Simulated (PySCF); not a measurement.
# Basis set benchmark on one molecule

Molecule: SMILES Brc1ccsc1, C4H3BrS.

Structure with atom numbers: `[Br:1][c:2]1[cH:3][cH:4][s:5][cH:6]1` (H(Xn): hydrogen on atom n).

Geometry PBE0-D3(BJ)/def2-SVP throughout; GIAO in PySCF 2.14, gas phase, one conformer, non-relativistic; equivalent atoms averaged; functional PBE0.

Reference values (estimated from measurements, as parent shift plus tabulated substituent increments; solution, not stated per compound (mostly CDCl3 or CCl4); Pretsch, Buehlmann, Badertscher, Structure Determination of Organic Compounds, 4th ed. (2009)): δ(H(C6)) = 7.08 ppm, δ(H(C3)) = 6.88 ppm, δ(H(C4)) = 7.10 ppm. Computed shifts are taken against TMS, calculated as an isolated molecule at each level.

Question: How do the basis sets STO-3G, pcSseg-0, 6-31G, 6-31G*, cc-pVDZ, def2-SVP, pcSseg-1, aug-cc-pVDZ, def2-TZVP, cc-pVTZ, pcSseg-2 perform against the reference? Times are CPU seconds on shared hosts with different chips, so compare them loosely.

Answer: 
```tsv
basis set	functions	H(C6)	H(C3)	H(C4)	mean abs. error H	core-s
STO-3G	50	6.29	6.09	6.56	0.71	6.7
pcSseg-0	80	6.56	6.63	6.82	0.35	10
6-31G	82	6.91	6.95	7.10	0.08	14
6-31G*	112	6.73	6.82	6.90	0.20	21
cc-pVDZ	116	6.88	6.81	7.08	0.10	24
def2-SVP	121	6.72	6.75	6.89	0.23	23
pcSseg-1	148	7.05	7.08	7.17	0.10	24
aug-cc-pVDZ	182	7.20	7.09	7.43	0.22	35
def2-TZVP	227	7.18	7.13	7.38	0.21	56
cc-pVTZ	239	7.16	7.04	7.36	0.17	52
pcSseg-2	292	7.25	7.22	7.40	0.27	28
```

For $^{1}$H the closest is 6-31G (0.08 ppm, with cc-pVDZ, pcSseg-1 practically level) and the furthest STO-3G (0.71 ppm). Where a smaller basis beats a larger one, errors probably cancel; the largest sets show where the functional converges. One molecule is a small sample, and vibrational and solvent effects are absent from the calculation.

Relativistic effects, spin–orbit coupling among them, are left out; they matter for Br and for the light atoms bonded to it.

A small basis that lands close on one nucleus may do so by chance; judge by the trend and by all nuclei.

Hardware used for the timed runs behind this: one thread of Arm Neoverse N1 or Intel Xeon Platinum 8259CL (where recorded). Some machines were shared with other jobs.
